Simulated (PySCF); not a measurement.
Cost against size for one kind of job: GIAO PBE0/pcSseg-1 NMR shielding, non-relativistic, gas phase (PySCF); work: shieldings, charges and field gradients. Hardware: one thread of an Arm Neoverse N1, no GPU, shared host. The host was shared with other jobs, so the times are rough. Peak memory is the resident size of the whole Python process, interpreter and libraries included.

```tsv
species (SMILES)	atoms	electrons	basis functions	SCF cycles	wall time	peak memory
N#CC[C@@H]([SiH3])CCl	15	70	173	14	46 s	0.79 GiB
CC#CC#C/C=C/CF	16	64	188	14	47 s	0.78 GiB
O=C/C=C(\F)[SiH2]C[SiH3]	17	78	195	15	?	?
C=C[SiH2][C@@H](F)[SiH2]CCl	18	88	207	13	60 s	0.93 GiB
C=C([SiH3])[Si@H](Cl)[SiH2][SiH3]	18	96	209	13	73 s	0.93 GiB
CC/C=C/[B@-](P)([PH3+])Cl	20	88	217	14	86 s	0.98 GiB
```

Task: Estimate the withheld figures.

Result: `O=C/C=C(\F)[SiH2]C[SiH3]`: 61 s, 0.85 GiB.

Task: Which species took longest, and how many times the shortest run?

Result: `CC/C=C/[B@-](P)([PH3+])Cl`, at 86 s: about 1.9 times the shortest (46 s).
